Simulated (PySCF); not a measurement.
## A survey of 29Si NMR shifts

Theoretical values (PySCF): GIAO PBE0/pcSseg-1 shieldings, geometry: GFN2-xTB. Fast rotation and ring inversion assumed for equivalent nuclei, gas phase, one computed conformer, no relativistic terms.

Shieldings were converted by a linear fit to measured shifts: 29Si: δ = 279.94 − 0.822σ (rms 8.9 ppm, 72 shifts, 25.8 ppm with the 6 outliers that the fit left out vs TMS, solution or neat liquid). Occasional misses reach two or three times the rms, and more in compound classes unlike the fitted ones.

(1) Give the 29Si shifts of `CC(=O)CCNC(=O)[SiH2]N`, `C[SiH2][Si@@H](C)[SiH2][C@@H](F)C=O`, `C=C[SiH2][C@@H](CF)C(Cl)Cl`.

(2) Order these by 29Si shift, lowest first.
A. CO[Si@H]1N(C)CCN1C=O
B. C=C(F)C(=C)C#CC[SiH3]
C. C[C@@H]1CCC[Si@@]1(F)P
D. C=N[Si@](N)(P)C(C)(C)C
E. C=CC#C[C@@]1([SiH3])C[C@H]1F

Answers

(1) 
| compound | environment | δ (ppm) |
| --- | --- | --- |
| CC(=O)CCNC(=O)[SiH2]N | silicon bonded to C, N, 2 H | -51.2 |
| [CH3:1][SiH2:2][Si@@H:3]([CH3:4])[SiH2:5][C@@H:6]([F:7])[CH:8]=[O:9] | Si5: silicon bonded to C, Si, 2 H | -58.4 |
| [CH3:1][SiH2:2][Si@@H:3]([CH3:4])[SiH2:5][C@@H:6]([F:7])[CH:8]=[O:9] | Si2: silicon bonded to C, Si, 2 H | -63.3 |
| [CH3:1][SiH2:2][Si@@H:3]([CH3:4])[SiH2:5][C@@H:6]([F:7])[CH:8]=[O:9] | Si3: silicon bonded to C, 2 Si, H | -79.2 |
| C=C[SiH2][C@@H](CF)C(Cl)Cl | silicon bonded to 2 C, 2 H | -41.0 |

(2) B (-64.1 ppm, silicon bonded to C, 3 H), E (-54.8 ppm, silicon bonded to C, 3 H), A (-42.0 ppm, silicon bonded to 2 N, O, H, in a 5-membered ring), D (-0.1 ppm, silicon bonded to C, 2 N, P), C (47.3 ppm, silicon bonded to 2 C, F, P, in a 5-membered ring).

Timing: 8 timed runs behind this (PBE0/pcSseg-1 NMR shielding; inputs of 18 to 24 atoms) took 41 s to 2.9 min of wall time each (median 74 s), on one thread of various Arm Neoverse and Intel Xeon processors. The hosts were shared, so the times are rough.
